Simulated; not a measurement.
Reactions of `O[SiH](O)C[SiH2]Cl`.

Program: an electronic-structure code. Geometries: PBE0-D4/def2-TZVP. ΔE: electronic, gas phase. CCSD(T)/CBS adds triple-zeta CCSD(T) − MP2 to the extrapolated MP2 energy (def2 sets, frozen cores). This one scheme is used for every species. DFT in def2-TZVPP. B3LYP here is the variant with VWN-RPA as its local correlation; programs differ in this. Each species was taken in one conformer, which may not be the lowest. Close contacts that the SMILES don't draw, and that count in the energies: O···B 1.66 Å in `BC(C)(C)O`; Cl···B 2.09 Å in `BC(C)(C)Cl`.

```json
{"reaction": "`O[SiH](O)C[SiH2]Cl` + `O[SiH2]F` → `O[SiH](O)O[SiH2]F` + `C[SiH2]Cl`", "B3LYP-D4 (kJ/mol)": "-115", "PBE-D4 (kJ/mol)": "-99", "CCSD(T)/CBS(def2) (kJ/mol)": "-115"}
{"reaction": "`O[SiH](O)C[SiH2]Cl` + BH₃ → `B[SiH2]Cl` + `C[SiH](O)O`", "B3LYP-D4 (kJ/mol)": "37", "PBE-D4 (kJ/mol)": "28", "CCSD(T)/CBS(def2) (kJ/mol)": "38"}
{"reaction": "`O[SiH](O)C[SiH2]Cl` + `F[SiH2]F` → `O[SiH](O)C[SiH](F)F` + `[SiH3]Cl`", "B3LYP-D4 (kJ/mol)": "-4", "PBE-D4 (kJ/mol)": "-5", "CCSD(T)/CBS(def2) (kJ/mol)": "-2"}
{"reaction": "`O[SiH](O)C[SiH2]Cl` + `CN[SiH3]` → `CN([SiH3])[SiH](O)O` + `C[SiH2]Cl`", "B3LYP-D4 (kJ/mol)": "-56", "PBE-D4 (kJ/mol)": "-49", "CCSD(T)/CBS(def2) (kJ/mol)": "-58"}
{"reaction": "`O[SiH](O)C[SiH2]Cl` + CH₃NH₂ → `CN[SiH2]Cl` + `C[SiH](O)O`", "B3LYP-D4 (kJ/mol)": "-48", "PBE-D4 (kJ/mol)": "-42", "CCSD(T)/CBS(def2) (kJ/mol)": "-47"}
{"reaction": "`O[SiH](O)C[SiH2]Cl` + `CN[SiH2]F` → `CN([SiH2]F)[SiH](O)O` + `C[SiH2]Cl`", "B3LYP-D4 (kJ/mol)": "-51", "PBE-D4 (kJ/mol)": "-44", "CCSD(T)/CBS(def2) (kJ/mol)": "-52"}
{"reaction": "`O[SiH](O)C[SiH2]Cl` + `CC(N)F` → `NC(F)[SiH2]Cl` + `CC[SiH](O)O`", "B3LYP-D4 (kJ/mol)": "71", "PBE-D4 (kJ/mol)": "69", "CCSD(T)/CBS(def2) (kJ/mol)": "77"}
{"reaction": "`O[SiH](O)C[SiH2]Cl` + HCl → `Cl[SiH2]Cl` + `C[SiH](O)O`", "B3LYP-D4 (kJ/mol)": "-75", "PBE-D4 (kJ/mol)": "-73", "CCSD(T)/CBS(def2) (kJ/mol)": "-75"}
{"reaction": "`O[SiH](O)C[SiH2]Cl` + HCl → `O[SiH](O)CCl` + `[SiH3]Cl`", "B3LYP-D4 (kJ/mol)": "96", "PBE-D4 (kJ/mol)": "97", "CCSD(T)/CBS(def2) (kJ/mol)": "99"}
{"reaction": "`O[SiH](O)C[SiH2]Cl` + `BC(C)(C)O` → `O[SiH2]C[SiH](O)O` + `BC(C)(C)Cl`", "B3LYP-D4 (kJ/mol)": "-23", "PBE-D4 (kJ/mol)": "-16", "CCSD(T)/CBS(def2) (kJ/mol)": "-23"}
```

Largest T1 diagnostic: 0.012, for `O[SiH](O)C[SiH](F)F`.

Wall-clock times of runs on species here (2 to 15 atoms): PBE-D4/def2-TZVPP single point (25 runs), 0.25 to 9.5 s each on 2 to 4 threads, plus one NVIDIA H100 GPU for 5 of the runs; B3LYP-D4/def2-TZVPP single point (25 runs), 0.25 to 12 s each on 2 to 4 threads, plus one NVIDIA H100 GPU for 5 of the runs; CCSD(T)/def2-TZVPP single point (25 runs), 0.25 s to 16 min each on 2 to 4 threads, plus one NVIDIA H100 GPU for 6 of the runs; PBE0-D4/def2-TZVP vibrational analysis (17 runs), 1.5 s to 3.3 min each on 2 to 4 threads. They ran on various AMD EPYC and Arm Neoverse processors (where recorded). Some hosts and some GPUs were shared, and the program was a development build.
